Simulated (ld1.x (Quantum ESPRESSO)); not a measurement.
Pseudopotential generation for Si: ultrasoft, LDA (PZ), scalar-relativistic.

silicon, ultrasoft, made with ld1.x (Quantum ESPRESSO) 7.5 (LDA (PZ), scalar-relativistic). Core [He], reference 2s2 2p6 3s2 3p2. Waves: 2s (bound): rcut 1.05, rcutus 1.15 bohr; 3s (bound): rcut 1.05, rcutus 1.15 bohr; 2p (bound): rcut 0.80, rcutus 0.90 bohr; 3p (bound): rcut 0.80, rcutus 0.90 bohr; 3d channel at 0.5 Ry: rcut 0.85, rcutus 1.15 bohr; 3d channel at 2.45 Ry: rcut 0.85, rcutus 1.15 bohr. Local part: all-electron potential smoothed inside 0.90 bohr (lloc = -1). Core correction: none. Augmentation charge: PSQ, radius 0.80 bohr.

All-electron outer shells of the reference configuration (LDA (PZ), scalar-relativistic, ld1.x):

```csv
shell,level (eV),outermost node (bohr),outermost maximum (bohr)
1s,-1778.47,–,0.07
2s,-138.73,0.15,0.45
2p,-95.60,–,0.39
3s,-10.88,0.72,1.77
3p,-4.17,0.72,2.14
```

Question: Is the overlap operator S = 1 + Σ q|β⟩⟨β| positive definite (Bessel basis up to 400 Ry)?

Answer: No: its lowest eigenvalue is -0.541, in the s channel, so the generalised eigenproblem breaks down once the basis is large enough.

Its largest configuration-test error is -42 meV (2s2 2p6 3s2 3p0). Test run stopped at test 3 of 9 (negative norm?).

The ghost test of this file was not conclusive. Its overlap operator is not positive definite in a basis up to 400 Ry (lowest eigenvalue s -0.54), so the file is unfit for use: the generalised eigenproblem breaks down once the basis is large enough, and its test numbers describe a broken file.

Time and hardware: the calculation behind this took 1.1 s of wall time on one thread (processor not recorded).
